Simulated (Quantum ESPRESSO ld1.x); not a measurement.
Question: The mean radii <r> (bohr) of the occupied orbitals of an atom or ion are listed with their occupations. Method: Dirac Kohn-Sham, revPBE, spin-unpolarised, spherical densities, point nucleus; computed with ld1.x of Quantum ESPRESSO 7.5.

| orbital | occ. | <r> |
|---|---|---|
| 1s1/2 | 2 | 0.01216 |
| 2s1/2 | 2 | 0.04987 |
| 2p1/2 | 2 | 0.03996 |
| 2p3/2 | 4 | 0.05096 |
| 3s1/2 | 2 | 0.1249 |
| 3p1/2 | 2 | 0.1161 |
| 3p3/2 | 4 | 0.1331 |
| 3d3/2 | 1 | 0.1130 |

Name the element and its charge. Open shells, if any, fill j = l - 1/2 first.

Answer: Z = 99, einsteinium, charge +80: Es80+ in [Ar] 3d1. The 1s radius gives Z: for a bare nucleus <r> = (2 gamma + 1)/(2Z) with gamma = sqrt(1 - (Z/c)^2), 0.01203 bohr for Z = 99, and screening makes it slightly larger (0.01216 here). The occupations add up to 19, and the charge is Z minus that.

Run time: the calculation behind this took 1.5 s of wall time on one thread (processor not recorded).
